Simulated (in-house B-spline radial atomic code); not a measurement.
Spin-orbit splittings of orbital energies (j = l + 1/2 less j = l - 1/2) and ratios of mean radii (lower j over upper j) along the 20-electron series, configuration [Ar] 3d2. Computed with an all-electron radial atomic-structure program (B-spline basis): Dirac-Hartree-Fock, average of the configuration, finite nuclei.

```csv
ion,Z,splitting of 3p (eV),radius ratio of 3p,splitting of 3d (eV),radius ratio of 3d,splitting of 2p (eV),radius ratio of 2p
Am75+,95,1195.76,0.88588,248.1,0.96207,4562.24,0.80617
Cm76+,96,?,?,?,?,?,?
Bk77+,97,1333.12,0.87963,272.97,0.9603,5070.8,0.79599
Cf78+,98,1407,0.8764,286.1,0.95941,5343.98,0.79075
Es79+,99,1484.6,0.87308,299.71,0.9585,5630.73,0.78539
Fm80+,100,1566.1,0.86969,313.81,0.95758,5931.66,0.77992
Md81+,101,?,?,?,?,?,?
No82+,102,1741.69,0.86265,343.55,0.9557,6579.41,0.76861
Lr83+,103,?,?,?,?,?,?
Rf84+,104,1935.5,0.85527,375.42,0.95378,7293.62,0.7568
Db85+,105,2039.89,0.85143,392.18,0.9528,7678.09,0.7507
Sg86+,106,2149.64,0.8475,409.51,0.95181,8082.12,0.74446
```

Q: Fill in the row of Cm76+.

A: splitting of 3p (eV): 1262.77; radius ratio of 3p: 0.88279; splitting of 3d (eV): 260.3; radius ratio of 3d: 0.96119; splitting of 2p (eV): 4810.45; radius ratio of 2p: 0.80113.

Q: Fill in the row of Md81+.

A: splitting of 3p (eV): 1651.73; radius ratio of 3p: 0.86622; splitting of 3d (eV): 328.42; radius ratio of 3d: 0.95664; splitting of 2p (eV): 6247.64; radius ratio of 2p: 0.77432.

Q: Fill in the row of Lr83+.

A: splitting of 3p (eV): 1836.17; radius ratio of 3p: 0.85901; splitting of 3d (eV): 359.21; radius ratio of 3d: 0.95475; splitting of 2p (eV): 6927.68; radius ratio of 2p: 0.76277.

Q: With what power of Z does the column «splitting of 3d (eV)» change over this range?

A: A fit of the logarithm of its size against log Z from Z = 95 to 106 has slope 4.57. An unscreened hydrogenic electron would give 4 at low Z; screening and relativity both raise the apparent power.

Timing: 12 timed runs behind this took 0.36 to 0.89 s of wall time each (median 0.56 s), on one thread (processor not recorded).
